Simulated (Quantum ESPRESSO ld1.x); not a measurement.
Values are calculated unless marked as measured or tabulated.
Species: the americium ion Am41+. Configuration: [Kr] 4d10 4f8.

Code: ld1.x of Quantum ESPRESSO 7.5. Model: scalar-relativistic Kohn-Sham, LDA (Slater exchange, VWN5 correlation), spin-polarised, spherical densities, point nucleus; open shells are filled with parallel spins first.

Energy parts (hartree):
part                      energy
total                 -29406.559
kinetic                35304.539
electron-nucleus      -71748.047
Hartree                 7457.006
exchange-correlation    -420.056

Orbitals (lengths in bohr, moments of r in powers of bohr):
\begin{tabular}{lrrr}
orbital & occ. & eigenvalue (hartree) & <r^4> \\ \hline
1s down & 1 & -4674.24 & 1.642e-07 \\
1s up & 1 & -4674.24 & 1.642e-07 \\
2s up & 1 & -932.767 & 0.00002212 \\
2s down & 1 & -932.746 & 0.00002212 \\
2p up & 3 & -776.012 & 0.00002087 \\
2p down & 3 & -775.992 & 0.00002086 \\
3s up & 1 & -281.140 & 0.0007692 \\
3s down & 1 & -280.796 & 0.0007671 \\
3p up & 3 & -237.902 & 0.0009358 \\
3p down & 3 & -237.537 & 0.0009328 \\
3d up & 5 & -202.629 & 0.0007192 \\
3d down & 5 & -202.338 & 0.0007157 \\
4s up & 1 & -112.244 & 0.01349 \\
4s down & 1 & -111.766 & 0.01355 \\
4p up & 3 & -97.4758 & 0.01800 \\
4p down & 3 & -97.0338 & 0.01811 \\
4d up & 5 & -83.7683 & 0.02018 \\
4d down & 5 & -83.3319 & 0.02034 \\
4f up & 7 & -70.2745 & 0.01701 \\
4f down & 1 & -69.7678 & 0.01725 \\
\end{tabular}

The highest occupied level is 4f down at -1898.5 eV. Summed over all electrons, <r^2> = 3.285 bohr^2, which gives a Langevin (diamagnetic) susceptibility term of -2.6 x 10^-6 cm^3/mol. For comparison, the ionisation energy in NIST's Atomic Spectra Database is 1900 eV (theoretical). In exact Kohn-Sham theory the highest level is minus the ionisation energy; the functional's error, spin-orbit coupling or QED terms that a run lacks, the filling of open shells and the uncertainty of a tabulated value can all part the two. Spin moment in Bohr magnetons: 6. The density falls to 0.001 e/bohr^3 at r = 0.96 bohr.

Beside tabulated values, note that scalar-relativistic runs lack spin-orbit coupling.

Cost: the calculation behind this needed 1 s (wall time) on one thread (processor not recorded).
